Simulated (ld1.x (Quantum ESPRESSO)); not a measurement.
Logarithmic derivatives: Au, ultrasoft

| Item | Value |
| --- | --- |
| Element | gold |
| Generator | ld1.x (Quantum ESPRESSO) 7.5 |
| Type | ultrasoft |
| Functional | BLYP |
| Relativity | non-relativistic |
| Frozen core | [Kr] 4d10 4f14 |
| Valence charge | 19 |
| Reference configuration | 5s2 5p6 5d10 6s0.5 6p0 (charge +0.5) |
| Partial waves | 5s (bound): rcut 1.30, rcutus 1.40 bohr; 6s (bound): rcut 1.30, rcutus 1.40 bohr; 5p (bound): rcut 1.60, rcutus 2.00 bohr; 6p (bound, empty): rcut 1.60, rcutus 2.00 bohr; 5d (bound): rcut 1.35, rcutus 1.90 bohr; 5d channel at 0.15 Ry: rcut 1.35, rcutus 1.90 bohr |
| Local potential | all-electron potential smoothed inside 1.50 bohr (lloc = -1) |
| Core correction | Bessel-smoothed model core inside 1.05 bohr |
| Augmentation charge | built from norm-conserving waves at rcut, not smoothed further |

The phase is arctan(r·u′/u) with u = r·R(r), unwrapped; energies in Ry, scanned from -8 to 5 Ry. A pole is an energy at which the radial function vanishes at the test radius. The pseudo phase is shifted by a multiple of π to meet the all-electron one at the reference energy, and phase errors are pseudo minus all-electron; the curves can meet again beyond the range given. Levels narrower than the energy grid can be missing from the lists of poles.

```tsv
channel	radius (bohr)	reference energy (Ry)	poles, all-electron	poles, pseudo	unbroken range about the reference energy with phases within 0.05 rad	phase error 1 Ry above the reference energy (rad)
s	2.20	-0.54	-6.39, 4.72	-6.41, -1.85	not even at the reference energy	+0.993
p	2.20	-0.25	-4.06	-4.07, 3.24	not even at the reference energy	+0.455
d	2.20	-0.86	-0.10	-0.12	above -0.9	-0.005
```

A Bessel basis up to 400 Ry misses an occupied level by 1.32 Ry, so cutoffs and ghosts were not judged. Its overlap operator is not positive definite in a basis up to 400 Ry (lowest eigenvalue p -0.26), so the file is unfit for use: the generalised eigenproblem breaks down once the basis is large enough, and its test numbers describe a broken file. The potential misses its own reference levels by up to 1.3 eV, so it is not fit for use.

Phases in the s channel:

| E (Ry) | all-electron | pseudo |
| --- | --- | --- |
| -8.00 | 1.373 | 4.514 |
| -7.76 | 1.365 | 4.506 |
| -7.52 | 1.354 | 4.495 |
| -7.28 | 1.338 | 4.479 |
| -7.04 | 1.310 | 4.448 |
| -6.80 | 1.230 | 4.356 |
| -6.56 | -0.348 | 2.252 |
| -6.32 | -1.626 | 1.503 |
| -6.08 | -1.702 | 1.437 |
| -5.84 | -1.731 | 1.410 |
| -5.60 | -1.748 | 1.393 |
| -5.36 | -1.761 | 1.380 |
| -5.12 | -1.772 | 1.369 |
| -4.88 | -1.783 | 1.359 |
| -4.64 | -1.793 | 1.349 |
| -4.40 | -1.803 | 1.339 |
| -4.16 | -1.814 | 1.328 |
| -3.92 | -1.825 | 1.316 |
| -3.68 | -1.837 | 1.303 |
| -3.44 | -1.851 | 1.288 |
| -3.20 | -1.865 | 1.270 |
| -2.96 | -1.882 | 1.248 |
| -2.72 | -1.901 | 1.219 |
| -2.48 | -1.923 | 1.173 |
| -2.24 | -1.948 | 1.068 |
| -2.00 | -1.979 | 0.031 |
| -1.76 | -2.015 | -1.716 |
| -1.52 | -2.061 | -1.852 |
| -1.28 | -2.118 | -1.919 |
| -1.04 | -2.192 | -1.973 |
| -0.80 | -2.292 | -2.029 |
| -0.56 | -2.428 | -2.092 |
| -0.32 | -2.620 | -2.170 |
| -0.08 | -2.882 | -2.268 |
| 0.16 | -3.208 | -2.399 |
| 0.40 | -3.544 | -2.575 |
| 0.64 | -3.825 | -2.809 |
| 0.88 | -4.034 | -3.100 |
| 1.12 | -4.184 | -3.412 |
| 1.36 | -4.292 | -3.692 |
| 1.60 | -4.372 | -3.912 |
| 1.84 | -4.434 | -4.076 |
| 2.08 | -4.482 | -4.196 |
| 2.32 | -4.521 | -4.287 |
| 2.56 | -4.554 | -4.356 |
| 2.80 | -4.581 | -4.411 |
| 3.04 | -4.605 | -4.455 |
| 3.28 | -4.625 | -4.491 |
| 3.52 | -4.644 | -4.521 |
| 3.76 | -4.660 | -4.547 |
| 4.00 | -4.675 | -4.569 |
| 4.24 | -4.688 | -4.589 |
| 4.48 | -4.701 | -4.606 |
| 4.72 | -4.713 | -4.622 |
| 4.96 | -4.724 | -4.636 |

Timing: the calculation behind this took 8.8 s on one thread (processor not recorded).
